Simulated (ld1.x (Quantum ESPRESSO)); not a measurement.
## Configuration tests for iron (Fe) (ultrasoft)

iron, ultrasoft, made with ld1.x (Quantum ESPRESSO) 7.5 (LDA (PZ), scalar-relativistic). Core [Ar], reference 3d6 4s1.5 4p0.5. Waves: 4s (bound): rcut 2.20, rcutus 3.00 bohr; 4s channel at 0.5 Ry: rcut 2.20, rcutus 3.00 bohr; 4p (bound): rcut 2.75, rcutus 3.40 bohr; 4p channel at 4.6 Ry: rcut 2.75, rcutus 3.40 bohr; 3d (bound): rcut 1.45, rcutus 2.00 bohr; 3d channel at -0.3 Ry: rcut 1.45, rcutus 2.00 bohr. Local part: all-electron potential smoothed inside 3.20 bohr (lloc = -1). Core correction: none. Augmentation charge: built from norm-conserving waves at rcut, not smoothed further.

Energies are relative to the spin-unpolarised reference configuration 3d6 4s1.5 4p0.5; without spin polarisation the order of configurations can differ from experiment. Not all tests gave a result: test run stopped at test 4 of 9 (negative rho).

| valence configuration | charge | ΔE all-electron (eV) | error AE − PS (meV) |
| --- | --- | --- | --- |
| 3d6 4s2 4p0 | 0 | -2.056 | +0.4 |
| 3d6 4s1 4p0 | +1 | 6.925 | -1.2 |
| 3d6 4s0 4p0 | +2 | 23.418 | +9.8 |

A Bessel basis up to 400 Ry misses an occupied level by 0.14 Ry, so cutoffs and ghosts were not judged.

Run time: the run behind this took 1.5 s (wall time) on one thread (processor not recorded).
